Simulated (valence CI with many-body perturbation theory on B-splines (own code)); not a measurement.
**Sg25+: electric-dipole lines**

Method: configuration interaction combined with many-body perturbation theory (CI+MBPT): three valence electrons over a frozen Dirac-Fock core [Xe] 4f14 5d10, radial functions for each j: 7 s, 7 p, 7 d, 7 f, 4 g, 2 h, with the one-electron correlation potential Σ1, the two-electron term Σ2, the three-electron term Σ3, Breit, model QED; selected CI, second order for the rest, scaled by the run's own slope (own B-spline code, finite nucleus).

No measured spectrum was set against this ion. As an estimate, terms of the open shell hold to a few per cent of their energy, and close levels can change places; configurations with another count of f electrons can be misplaced by thousands of cm⁻¹. Excitations out of the core, of the other parity, are not computed and may begin above about 138 eV (a cautious bound); beyond it only levels of the ground parity were kept, without lifetimes. The start configuration was taken from a lighter ion of the sequence.

Lines 51 to 100 of 526 in falling wavelength, among levels below 1115500 cm⁻¹, chosen from the strongest by gf and those to the six lowest levels. Wavelengths and rates use the calculated energies, so an error of 2000 cm⁻¹ moves a line at 29.74 nm by 0.59 % and its rate by three times that or more. Electric multipoles are in the length gauge, E1 and E2 with the static RPA response of the core. Weak lines are less certain than strong ones. Lines between different terms over intervals too small for the method are left out, as are lines whose strength nearly cancels. The highest levels of a list are the least certain.

Levels are named by their leading jj configuration (3d3/2^4 stands for four electrons in 3d with j = 3/2), which in mixed levels can hold well under half, so a name can repeat and another be missing. Letters in brackets count levels of one name in rising energy.

| λ vac (nm) | Upper | Lower | A (s⁻¹) | S (a.u.) with core polarisation | S without |
| --- | --- | --- | --- | --- | --- |
| 29.74 | (5f5/2 6p1/2 6p3/2) J=7/2 [a] | (5f5/2 6s 6p3/2) J=9/2 | 6.42e+08 | 6.67e-02 | 1.00e-01 |
| 29.73 | (5f7/2^2 6p1/2) J=9/2 | (5f7/2^2 6s) J=7/2 | 7.30e+09 | 9.47e-01 | 1.39e+00 |
| 29.72 | (5f5/2^2 6p1/2) J=5/2 | (5f5/2^2 6s) J=3/2 | 7.31e+09 | 5.68e-01 | 8.37e-01 |
| 29.63 | (5f7/2^2 6p1/2) J=13/2 | (5f7/2^2 6s) J=11/2 | 7.19e+09 | 1.29e+00 | 1.90e+00 |
| 29.63 | (5f5/2 5f7/2 6p1/2) J=7/2 [a] | (5f5/2 5f7/2 6s) J=7/2 [a] | 4.67e+09 | 4.79e-01 | 7.06e-01 |
| 29.57 | (5f5/2^2 6p1/2) J=1/2 | (5f5/2^2 6s) J=1/2 | 1.27e+10 | 3.25e-01 | 4.79e-01 |
| 29.55 | (5f5/2 6p1/2 6p3/2) J=3/2 [b] | (5f5/2 6s 6p3/2) J=5/2 [b] | 1.43e+09 | 7.31e-02 | 1.11e-01 |
| 29.55 | (5f5/2 5f7/2 6p1/2) J=11/2 [a] | (5f5/2 5f7/2 6s) J=11/2 [a] | 5.55e+09 | 8.48e-01 | 1.25e+00 |
| 29.50 | (5f5/2 5f7/2 6p1/2) J=9/2 [a] | (5f5/2 5f7/2 6s) J=11/2 [a] | 6.24e+09 | 7.90e-01 | 1.17e+00 |
| 29.48 | (5f5/2 5f7/2 6p1/2) J=7/2 [a] | (5f5/2 5f7/2 6s) J=9/2 [a] | 1.75e+09 | 1.77e-01 | 2.61e-01 |
| 29.46 | (5f5/2 5f7/2 6p1/2) J=9/2 [b] | (5f5/2 5f7/2 6s) J=9/2 [b] | 4.73e+09 | 5.97e-01 | 8.80e-01 |
| 29.45 | (5f5/2 5f7/2 6p1/2) J=7/2 [b] | (5f5/2 5f7/2 6s) J=7/2 [b] | 3.92e+09 | 3.95e-01 | 5.82e-01 |
| 29.44 | (5f5/2^2 6p1/2) J=3/2 | (5f5/2^2 6s) J=5/2 | 1.05e+10 | 5.31e-01 | 7.83e-01 |
| 29.41 | (5f7/2^2 6p1/2) J=11/2 | (5f7/2^2 6s) J=13/2 | 9.26e+09 | 1.40e+00 | 2.06e+00 |
| 29.39 | (5f5/2 5f7/2 6p1/2) J=1/2 | (5f5/2 5f7/2 6s) J=3/2 [a] | 4.31e+09 | 1.08e-01 | 1.59e-01 |
| 29.38 | (5f5/2 5f7/2 6p1/2) J=13/2 | (5f5/2 5f7/2 6s) J=13/2 | 5.76e+09 | 1.01e+00 | 1.49e+00 |
| 29.33 | (5f7/2^2 6p1/2) J=7/2 | (5f7/2^2 6s) J=9/2 | 1.03e+10 | 1.03e+00 | 1.52e+00 |
| 29.29 | (5f5/2 5f7/2 6p1/2) J=5/2 [a] | (5f5/2 5f7/2 6s) J=7/2 [a] | 6.62e+09 | 4.93e-01 | 7.27e-01 |
| 29.29 | (5f7/2^2 6p1/2) J=3/2 | (5f7/2^2 6s) J=5/2 | 1.16e+10 | 5.74e-01 | 8.47e-01 |
| 29.28 | (5f7/2^2 6p1/2) J=1/2 | (5f7/2^2 6s) J=1/2 | 1.37e+10 | 3.40e-01 | 5.01e-01 |
| 29.27 | (5f5/2^2 6p1/2) J=7/2 | (5f5/2^2 6s) J=9/2 | 9.44e+09 | 9.35e-01 | 1.38e+00 |
| 29.25 | (5f5/2 6p1/2 6p3/2) J=5/2 [a] | (5f5/2 6s 6p3/2) J=3/2 [a] | 1.66e+09 | 1.23e-01 | 1.83e-01 |
| 29.24 | (5f5/2 5f7/2 6p1/2) J=5/2 [b] | (5f5/2 5f7/2 6s) J=5/2 [b] | 5.74e+09 | 4.25e-01 | 6.27e-01 |
| 29.23 | (5f5/2 5f7/2 6p1/2) J=5/2 [b] | (5f5/2 5f7/2 6s) J=3/2 [a] | 4.25e+09 | 3.14e-01 | 4.63e-01 |
| 29.22 | (5f7/2 6p1/2 6p3/2) J=5/2 [a] | (5f7/2 6s 6p3/2) J=5/2 [a] | 2.82e+09 | 2.08e-01 | 3.11e-01 |
| 29.21 | (5f5/2 5f7/2 6p1/2) J=7/2 [b] | (5f5/2 5f7/2 6s) J=5/2 [a] | 3.17e+09 | 3.12e-01 | 4.60e-01 |
| 29.21 | (6s 6p1/2^2) J=1/2 | (6s^2 6p1/2) J=1/2 | 1.12e+10 | 2.76e-01 | 4.14e-01 |
| 29.09 | (5f5/2 5f7/2 6p1/2) J=7/2 [b] | (5f5/2 5f7/2 6s) J=9/2 [b] | 3.03e+09 | 2.94e-01 | 4.34e-01 |
| 29.03 | (5f7/2^2 6p1/2) J=5/2 | (5f7/2^2 6s) J=5/2 | 6.24e+09 | 4.52e-01 | 6.65e-01 |
| 29.02 | (5f5/2 5f7/2 6p1/2) J=3/2 [b] | (5f5/2 5f7/2 6s) J=3/2 [b] | 5.47e+09 | 2.64e-01 | 3.89e-01 |
| 28.98 | (5f5/2 5f7/2 6p1/2) J=11/2 [b] | (5f5/2 5f7/2 6s) J=13/2 | 9.60e+09 | 1.38e+00 | 2.04e+00 |
| 28.93 | (5f5/2 6p1/2 6p3/2) J=3/2 [a] | (5f5/2 6s 6p3/2) J=1/2 | 2.57e+09 | 1.23e-01 | 1.83e-01 |
| 28.91 | (5f7/2^2 6p1/2) J=13/2 | (5f7/2^2 6s) J=13/2 | 5.90e+09 | 9.85e-01 | 1.45e+00 |
| 28.89 | (5f5/2^2 6p1/2) J=3/2 | (5f5/2^2 6s) J=3/2 | 2.64e+09 | 1.26e-01 | 1.85e-01 |
| 28.84 | (5f7/2^2 6p1/2) J=9/2 | (5f7/2^2 6s) J=9/2 | 5.78e+09 | 6.84e-01 | 1.01e+00 |
| 28.82 | (5f5/2 5f7/2 6p1/2) J=9/2 [b] | (5f5/2 5f7/2 6s) J=7/2 [a] | 1.95e+09 | 2.30e-01 | 3.39e-01 |
| 28.74 | (5f5/2 6p1/2 6p3/2) J=7/2 [a] | (5f5/2 6s 6p3/2) J=5/2 [a] | 3.43e+09 | 3.22e-01 | 4.79e-01 |
| 28.71 | (5f7/2 6p1/2 6p3/2) J=7/2 [b] | (5f7/2 6s 6p3/2) J=5/2 [a] | 4.17e+09 | 3.90e-01 | 5.79e-01 |
| 28.70 | (5f5/2 6p1/2 6p3/2) J=5/2 [a] | (5f5/2 6s 6p3/2) J=5/2 [a] | 4.85e+09 | 3.40e-01 | 5.07e-01 |
| 28.61 | (5f5/2 6p1/2 6p3/2) J=7/2 [a] | (5f5/2 6s 6p3/2) J=7/2 [a] | 6.07e+09 | 5.62e-01 | 8.37e-01 |
| 28.57 | (5f5/2 6p1/2 6p3/2) J=5/2 [a] | (5f5/2 6s 6p3/2) J=7/2 [a] | 5.61e+09 | 3.88e-01 | 5.79e-01 |
| 28.57 | (5f5/2^2 6p1/2) J=7/2 | (5f5/2^2 6s) J=7/2 | 4.33e+09 | 3.98e-01 | 5.88e-01 |
| 28.53 | (5f5/2^2 6p1/2) J=5/2 | (5f5/2^2 6s) J=7/2 | 2.62e+07 | 1.80e-03 | 2.74e-03 |
| 28.52 | (5f7/2 6p1/2 6p3/2) J=3/2 | (5f7/2 6s 6p3/2) J=3/2 | 3.18e+09 | 1.46e-01 | 2.17e-01 |
| 28.47 | (5f5/2 6p1/2^2) J=5/2 | (5f5/2 6s 6p1/2) J=5/2 [b] | 1.04e+10 | 7.11e-01 | 1.06e+00 |
| 28.46 | (5f7/2 6p1/2 6p3/2) J=7/2 [a] | (5f7/2 6s 6p3/2) J=9/2 [a] | 7.91e+09 | 7.20e-01 | 1.07e+00 |
| 28.45 | (5f5/2 6p1/2 6p3/2) J=3/2 [a] | (5f5/2 6s 6p3/2) J=3/2 [a] | 4.59e+09 | 2.09e-01 | 3.11e-01 |
| 28.44 | (5f7/2 6p1/2 6p3/2) J=5/2 [b] | (5f7/2 6s 6p3/2) J=3/2 | 6.44e+09 | 4.39e-01 | 6.52e-01 |
| 28.43 | (5f7/2 6p1/2 6p3/2) J=7/2 [a] | (5f7/2 6s 6p3/2) J=7/2 [a] | 3.38e+09 | 3.07e-01 | 4.59e-01 |
| 28.40 | (5f5/2 5f7/2 6p1/2) J=9/2 [b] | (5f5/2 5f7/2 6s) J=11/2 [a] | 3.29e+09 | 3.72e-01 | 5.49e-01 |

Cost: the run behind this took 5.2 min on one thread of Intel Xeon at 2.3 GHz. The host was shared with other jobs, which can slow a run.
